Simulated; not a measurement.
CH2 (SMILES [CH2]), singlet, geometry from GFN2-xTB; MP2/6-31G** in the program.

Starting point, a job that works:

Input for the program:
Input:
```yaml
crystal:
  periodic: [false, false, false]
  atoms:
    - {symbol: C, position_ang: [0.00106484, 0.16389984, 0.01623868]}
    - {symbol: H, position_ang: [-0.88481843, -0.48695954, -0.03874538]}
    - {symbol: H, position_ang: [0.87842936, -0.49643949, -0.05868670]}
basis:
  gaussian:
    orbitals: 6-31G__.json
magnetization: {spin_polarized: false}
correlation: {method: mp2}
```
The basis file holds 6-31G** in the JSON format of the Basis Set Exchange.

It converges to -38.98655 Eh.

Edit:
```diff
 crystal:
-  periodic: [false, false, false]
   atoms:
```

Problem. What happens when this is run?

Solution. periodic was left out. The program stops before any SCF cycle: `Error: YAML parse error: error: line 2 column 3: crystal: missing field 'lattice' (a structure is typed as 'lattice' and 'atoms', a molecule's as 'atoms' in Å alone, or read from a run's directory, 'checkpoint')`.

Edit:
```diff
 crystal:
-  periodic: [false, false, false]
+  periodic: [true, true, true]
   atoms:
```

Problem. What happens when this is run?

Solution. periodic was left true beside a Gaussian basis. The program stops before any SCF cycle: `Error: YAML parse error: error: line 2 column 3: crystal: missing field 'lattice' (a structure is typed as 'lattice' and 'atoms', a molecule's as 'atoms' in Å alone, or read from a run's directory, 'checkpoint')`.

Edit:
```diff
   atoms:
-    - {symbol: C, position_ang: [0.00106484, 0.16389984, 0.01623868]}
+    - {symbol: C, position: [0.00106484, 0.16389984, 0.01623868]}
```

Problem. What does the program do after this edit?

Solution. position was typed without its unit. The program stops before any SCF cycle: `Error: invalid value for 'crystal.atoms': an atom of a molecule in open space has symbol and position_ang alone`.

Edit:
```diff
   gaussian:
-    orbitals: 6-31G__.json
+  orbitals: 6-31G__.json
 magnetization: {spin_polarized: false}
```

Problem. What happens when this is run?

Solution. The block under gaussian lost its indent. The program stops before any SCF cycle: `Error: YAML parse error: error: line 8 column 11: 'gaussian:' is empty; name the basis at 'orbitals', or remove the key`.
